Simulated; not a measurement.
Program: an electronic-structure code.

Input file:

```yaml
crystal:
  lattice:
    - [5.048742, 0.0, 0.0]
    - [2.524371, 4.372339, 0.0]
    - [0.0, 0.0, 16.776426]
  atoms:
    - { symbol: H, position: [0.1666667, 0.1666667, 0.0596075] }
    - { symbol: H, position: [0.6666667, 0.1666667, 0.0596075] }
    - { symbol: H, position: [0.1666667, 0.6666667, 0.0596075] }
    - { symbol: H, position: [0.6666667, 0.6666667, 0.0596075] }
    - { symbol: C, position: [0.1666667, 0.1666667, 0.1251757] }
    - { symbol: C, position: [0.6666667, 0.1666667, 0.1251757] }
    - { symbol: C, position: [0.1666667, 0.6666667, 0.1251757] }
    - { symbol: C, position: [0.6666667, 0.6666667, 0.1251757] }
    - { symbol: C, position: [-0.1666667, 0.3333333, 0.1558905] }
    - { symbol: C, position: [0.3333333, 0.3333333, 0.1558905] }
    - { symbol: C, position: [-0.1666667, 0.8333333, 0.1558905] }
    - { symbol: C, position: [0.3333333, 0.8333333, 0.1558905] }
    - { symbol: C, position: [-0.16553023, 0.33150727, 0.24882724] }
    - { symbol: C, position: [0.33333927, 0.33332713, 0.24841457] }
    - { symbol: C, position: [-0.16596729, 0.8344614, 0.24883326] }
    - { symbol: C, position: [0.33151938, 0.83402005, 0.24883496] }
    - { symbol: C, position: [1.214e-05, -9.45e-06, 0.27925768] }
    - { symbol: C, position: [0.49974514, -0.00019707, 0.27700137] }
    - { symbol: C, position: [-0.00017892, 0.50044414, 0.27699969] }
    - { symbol: C, position: [0.50045806, 0.49972956, 0.27700128] }
    - { symbol: H, position: [0.49898417, 0.00147467, 0.3439295] }
    - { symbol: H, position: [0.00146329, 0.49959317, 0.34392717] }
    - { symbol: H, position: [0.49954287, 0.49898338, 0.34392942] }
    - { symbol: Ti, position: [-4.59e-06, 1.00016785, 0.41018824], spin: 1.51 }
magnetization:
  spin_polarized: true
basis:
  ecutwfc: 420.0
kpoints:
  mp_grid: { grid: [3, 3, 1] }
hamiltonian:
  xc: pbe
  pseudopotentials: { kind: paw, paw: { folder: soft_1 } }
scf:
  occupations: { method: gaussian, width: 0.02 }
  lower_state_search: "off"
  max_iter: 97
neb:
  images: 5
  f_tol: 0.05
  initial_path: idpp
  max_iterations: 8
  constraints: [{ sites: [0, 1, 2, 3, 4, 5, 6, 7, 8, 9, 10, 11] }]
  final_atoms:
    - { symbol: Ti, position: [1.0005154, -0.00133093, 0.41092252] }
    - { symbol: H, position: [0.49968458, 0.49902489, 0.34391029] }
    - { symbol: H, position: [0.00126149, 0.49910254, 0.34389] }
    - { symbol: H, position: [0.49937564, 0.0014447, 0.34392707] }
    - { symbol: C, position: [0.5001123, 0.50006488, 0.27696375] }
    - { symbol: C, position: [-0.0001579, 0.50009121, 0.27695378] }
    - { symbol: C, position: [0.50006769, -0.00011314, 0.27694346] }
    - { symbol: C, position: [1.731e-05, -8.93e-06, 0.27933094] }
    - { symbol: C, position: [0.33147885, 0.83423771, 0.24885593] }
    - { symbol: C, position: [-0.16570095, 0.83427024, 0.24885293] }
    - { symbol: C, position: [0.33332154, 0.33337277, 0.24836362] }
    - { symbol: C, position: [-0.16572015, 0.33148361, 0.24885622] }
    - { symbol: C, position: [0.33333338, 0.83333337, 0.15589048] }
    - { symbol: C, position: [-0.16666666, 0.83333337, 0.15589048] }
    - { symbol: C, position: [0.33333337, 0.33333335, 0.15589048] }
    - { symbol: C, position: [-0.16666667, 0.33333335, 0.15589048] }
    - { symbol: C, position: [0.66666673, 0.6666667, 0.12517565] }
    - { symbol: C, position: [0.16666669, 0.6666667, 0.12517565] }
    - { symbol: C, position: [0.66666673, 0.16666667, 0.12517565] }
    - { symbol: C, position: [0.16666668, 0.16666667, 0.12517565] }
    - { symbol: H, position: [0.66666673, 0.6666667, 0.05960745] }
    - { symbol: H, position: [0.16666669, 0.6666667, 0.05960745] }
    - { symbol: H, position: [0.66666673, 0.16666667, 0.05960745] }
    - { symbol: H, position: [0.16666668, 0.16666667, 0.05960745] }
  order_check: false
```

Launched with:

```bash
$ dft run input.yaml --threads 2 --pin off --max-ram 5120MiB --backend cpu --events-out ev --progress --plain --runs-dir out
```

**Question.** What does the program answer?

**Answer.** The program refused the input.

```
Error: 35 input errors — fix all and re-run
  1. invalid value for `neb.final_atoms`: atom 0 is Ti but atom 0 of crystal.atoms is H — the final endpoint must list the same atoms in the same order
  2. invalid value for `neb.final_atoms`: atom 1 component x is constrained but differs between the endpoints (Δ = -4.054e-3 Å) — what is held must be identical in both
  3. invalid value for `neb.final_atoms`: atom 1 component y is constrained but differs between the endpoints (Δ = 1.453e0 Å) — what is held must be identical in both
  4. invalid value for `neb.final_atoms`: atom 1 component z is constrained but differs between the endpoints (Δ = 4.770e0 Å) — what is held must be identical in both
  5. invalid value for `neb.final_atoms`: atom 2 component x is constrained but differs between the endpoints (Δ = -1.258e0 Å) — what is held must be identical in both
  6. invalid value for `neb.final_atoms`: atom 2 component y is constrained but differs between the endpoints (Δ = -7.326e-1 Å) — what is held must be identical in both
  7. invalid value for `neb.final_atoms`: atom 2 component z is constrained but differs between the endpoints (Δ = 4.769e0 Å) — what is held must be identical in both
[...]
 33. invalid value for `neb.final_atoms`: atom 11 component y is constrained but differs between the endpoints (Δ = -2.194e0 Å) — what is held must be identical in both
 34. invalid value for `neb.final_atoms`: atom 11 component z is constrained but differs between the endpoints (Δ = 1.560e0 Å) — what is held must be identical in both
 35. invalid value for `neb.final_atoms`: atom 23 is H but atom 23 of crystal.atoms is Ti — the final endpoint must list the same atoms in the same order
```

The PBE path search behind this (24 atoms in its input) lasted 0.04 s of wall time on 2 threads of AMD EPYC 7B13 (Zen 3). The host was shared, and the program was a development build.
